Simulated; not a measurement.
Input:

Input:
```yaml
crystal:
  periodic: [false, false, false]
  atoms:
    - {symbol: C, position_ang: [2.55448878, -0.01141632, -0.31562623]}
    - {symbol: C, position_ang: [1.23353703, -0.69259462, -0.15054844]}
    - {symbol: C, position_ang: [0.00667760, -0.06280030, -0.00093689]}
    - {symbol: C, position_ang: [-0.08990558, 1.44507440, 0.00386945]}
    - {symbol: C, position_ang: [-1.15639338, -0.80904162, 0.15274863]}
    - {symbol: C, position_ang: [-2.52316765, -0.23014316, 0.31236804]}
    - {symbol: H, position_ang: [3.36215627, -0.74058442, -0.37357172]}
    - {symbol: H, position_ang: [2.59820211, 0.59530906, -1.22736525]}
    - {symbol: H, position_ang: [2.78143295, 0.66296275, 0.51705396]}
    - {symbol: H, position_ang: [1.23342194, -1.77710172, -0.14606656]}
    - {symbol: H, position_ang: [-0.83501665, 1.79272906, -0.71473982]}
    - {symbol: H, position_ang: [0.85773547, 1.91789805, -0.24322096]}
    - {symbol: H, position_ang: [-0.39936125, 1.81398704, 0.98542911]}
    - {symbol: H, position_ang: [-1.06545235, -1.88933605, 0.13807560]}
    - {symbol: H, position_ang: [-2.88960569, 0.22265672, -0.61833209]}
    - {symbol: H, position_ang: [-2.55111780, 0.56110726, 1.06806924]}
    - {symbol: H, position_ang: [-3.24381596, -0.99409801, 0.60342097]}
basis:
  gaussian:
    orbitals: cc-pVTZ
magnetization: {spin_polarized: true, initial_magnetization: 1}
correlation: {method: ccsd_t, electrons: outside_noble_gas}
```

Problem. What final total energy does it print?

Solution. -234.75781 Eh (CCSD(T)/cc-pVTZ). The basis has 334 functions.

It need not be the lowest isomer of its formula.

The determinant is spin-contaminated: <S^2> is 0.96 against 0.75 for a pure state.
